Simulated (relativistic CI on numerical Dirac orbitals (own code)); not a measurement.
# Hyperfine structure of Pa³¹⁺, mass number 231

Computed by Dirac-Coulomb-Breit CI, KLI orbitals optimised for each configuration, model QED (radiative potential, 1s self-energy scaled to tabulated hydrogen-like ionisation energies), unscaled Slater integrals (own radial code, finite nucleus).

Configurations in the expansion (outside the closed core [Kr]): 4d10.4f14, 4d10.4f13.5s, 4d10.4f12.5s2, 4d10.4f13.5p, 4d10.4f12.5s.5p, 4d10.4f12.5p2, 4d10.4f13.5d, 4d10.4f12.5s.5d, 4d9.4f13.5s2, 4d10.4f12.5p.5d, 4d9.4f14.5s, 4d10.4f13.5f, 4d9.4f13.5s.5p, 4d10.4f13.6s, 4d10.4f12.5d2, 4d9.4f14.5p. Levels of other configurations are missing.

Nuclear spin I = 3/2, μ = 1.99 μN, Q = -1.72 b (tables of Stone and Pyykkö). The electronic factors are computed for point nuclear moments, without core polarisation or the Bohr-Weisskopf and QED corrections.

| Level | E (cm⁻¹) | A (GHz) | B (GHz) |
| --- | --- | --- | --- |
| 4d10.4f13.5s 3F°_4 | 1159831 | 230.1 | 18.9 |
| 4d10.4f13.5s 3F°_3 | 1166720 | -213.3 | 16.5 |
| 4d10.4f13.5s 3F°_2 | 1245230 | -284.5 | 13.8 |
| 4d10.4f13.5s 1F°_3 | 1251391 | 306.1 | 17.5 |
| 4d10.4f13.5p 3D_3 | 1698540 | -67.48 | 7.33 |
| 4d10.4f13.5p 3G_3 | 1785844 | 110.4 | 8.82 |
| 4d10.4f13.5p 3G_5 | 2257269 | 17.9 | -105 |
| 4d10.4f13.5p 1D_2 | 2258868 | -12.14 | -22.1 |

Levels with J = 0, under 50 % of one LS term, or S terms without an open s electron are left out. Small factors come from cancelling terms and can be off by tens of per cent or more.

At this charge energies of transitions that change n are usually good to better than 1 %, and those within a shell (Δn = 0) to a few per cent.

(1) Give the hyperfine levels of 4d10.4f13.5s 3F°_4 relative to its centre of gravity.

Results:

(1) With K = F(F + 1) − I(I + 1) − J(J + 1), E = AK/2 + B[¾K(K + 1) − I(I + 1)J(J + 1)]/[2I(2I − 1)J(2J − 1)]: F = 5/2: -1716, F = 7/2: -924, F = 9/2: 106.8, F = 11/2: 1385 GHz.

LS names give the leading component of a level, which can be under half, so a name can repeat, a term be missing and a line seem to break the LS rules.

Timing: the calculation behind this needed 1.3 s (wall time) on one thread (processor not recorded).
